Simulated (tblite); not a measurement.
Run record: tight-binding relaxation, `N=C1[CH2][GeH](/[CH]=C/Br)[CH2]1`.

Computed with GFN2-xTB geometry optimisation, gas phase (tblite 0.8.0). Start geometry: from a force field or distance geometry. A driver script takes a list of jobs; this job's settings line and coordinates (Å) are shown.

Command:
```bash
OMP_NUM_THREADS=1 python probes_run.py task.json out
```

Input:
```
{"job": {"kind": "relax", "xc": "GFN2-xTB", "basis": "xTB"}, "charge": 0, "multiplicity": 1}
N     -2.960100     0.688600    -1.242200
C     -1.960000     0.380800    -0.528600
C     -1.087400    -0.841700    -0.448900
Ge     0.429700     0.284500    -0.369900
C      1.820600    -0.182000     0.857600
C      3.036700    -0.529300     0.443900
Br     4.448500    -0.987000     1.649400
C     -1.120100     0.981500     0.570100
H     -3.333800     0.035800    -1.945800
H     -1.272500    -1.460300    -1.344500
H     -1.237400    -1.467700     0.443900
H      0.785800     1.149300    -1.549000
H      1.618200    -0.158000     1.923300
H      3.268000    -0.557300    -0.618500
H     -1.319800     0.586300     1.568700
H     -1.124000     2.085200     0.579100
```

Output:
```
step      E/eV     max force
  0    -641.26741    4.978
  1    -641.73679    2.126
  2    -641.98426    1.803
  3    -642.22227    1.238
  4    -642.27010    0.840
  5    -642.31277    0.680
  6    -642.37308    0.554
  7    -642.39158    0.579
  8    -642.41087    0.516
  9    -642.43059    0.354
... (81 lines left out)
 91    -642.57672    0.036
 92    -642.57693    0.043
 93    -642.57713    0.033
 94    -642.57726    0.027
 95    -642.57736    0.025
 96    -642.57746    0.031
 97    -642.57758    0.031
 98    -642.57767    0.020
 99    -642.57771    0.010
100    -642.57772    0.009
```

«max force» is the largest atomic force in eV/Å.

From which step on does the largest force stay under 0.1 eV/Å, and how much energy is left to gain from there?

From step 60 (0.085 eV/Å), 10.9 meV above the end.

Summary of the converged run: energy lowered by 30.2 kcal/mol over 100 steps; largest atomic force 0.009 eV/Å at the end.

Give the final coordinates.

0.496 Å rms from the input after alignment:
```
atom  x, y, z in Å
N1    -3.1916    0.5447   -0.6260
C2    -1.9908    0.3045   -0.3712
C3    -1.1163   -0.8781   -0.7528
Ge4    0.4854    0.2640   -0.4030
C5     1.8292   -0.3997    0.8649
C6     3.1237   -0.4006    0.6127
Br7    4.4248   -1.0412    1.8396
C8    -1.0761    1.2689    0.3374
H9    -3.6836   -0.1828   -1.1417
H10   -1.3304   -1.2821   -1.7408
H11   -1.2304   -1.6855   -0.0279
H12    1.1725    0.8528   -1.6187
H13    1.4633   -0.7808    1.8088
H14    3.5633   -0.0393   -0.3032
H15   -1.1734    1.1561    1.4176
H16   -1.2772    2.3081    0.0929
```

Time: 0.73 s wall. Hardware: one thread of an Arm Neoverse V2, shared host with 32 logical CPUs at a one-minute load of 28.
Labels such as C1 count atoms from 1, the log's own numbers from 0.
